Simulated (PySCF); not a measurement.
The numbers below are computed, except where a source is named.
## C3H8ClO2Si

The system: C3H8ClO2Si, a small molecule (built as: Si site whose three back bonds go to Cl, OCH3, OCH3; end group CH2); neutral, doublet. The structure, one conformer, was relaxed in the gas phase by PBE0-D3(BJ)/def2-SVP. No frequency run checks that it is a minimum.

SMILES: [CH2][Si](Cl)(OC)OC

| atom | x (Å) | y (Å) | z (Å) |
| --- | --- | --- | --- |
| Si1 | -0.071 | -0.052 | -0.057 |
| Cl2 | -1.458 | -1.020 | -1.273 |
| O3 | 1.431 | -0.562 | -0.469 |
| C4 | 1.864 | -1.891 | -0.562 |
| O5 | -0.106 | 1.550 | -0.402 |
| C6 | -1.235 | 2.379 | -0.401 |
| C7 | -0.496 | -0.418 | 1.688 |
| H8 | 1.948 | -2.366 | 0.432 |
| H9 | 1.183 | -2.500 | -1.181 |
| H10 | 2.860 | -1.902 | -1.029 |
| H11 | -2.053 | 1.955 | -1.010 |
| H12 | -0.955 | 3.353 | -0.827 |
| H13 | -1.618 | 2.551 | 0.622 |
| H14 | -0.095 | -1.285 | 2.224 |
| H15 | -1.212 | 0.182 | 2.260 |

EPR values by unrestricted B3LYP, IGLO-III on C Cl O Si, pcH-1 on H.

Q: Predict g and the largest hyperfine couplings. Where does the spin sit?

A: g = 2.0019, 2.0022, 2.0028. The spin sits on C7 (104 %, bonded to 1 Si + 2 H) by Mulliken populations.
```
atom  isotope  isotropic (MHz)  dipolar, principal values (MHz)
  C7      13C             75.5              -75.1, -75.1, 150.2
 H14       1H            -58.0                -36.3, -1.2, 37.5
 H15       1H            -57.9                -36.3, -1.2, 37.5
 Si1     29Si             51.3                   -4.0, 1.0, 2.9
 Cl2     35Cl              9.6                 -8.1, -7.5, 15.6
  O5      17O             -4.4                   -3.6, 1.7, 1.9
```

Q: How do the isotropic couplings move with BHandHLYP?

A: C7 75.5 to 96.8 MHz, H14 -58.0 to -67.3 MHz, H15 -57.9 to -67.2 MHz, Si1 51.3 to 60.1 MHz.

Run times: of two timed runs behind this (inputs of 15 atoms), the shorter took 1.9 min of wall time and the longer 2.1 min, on one thread of Arm Neoverse V1. The hosts were shared, so the times are rough.
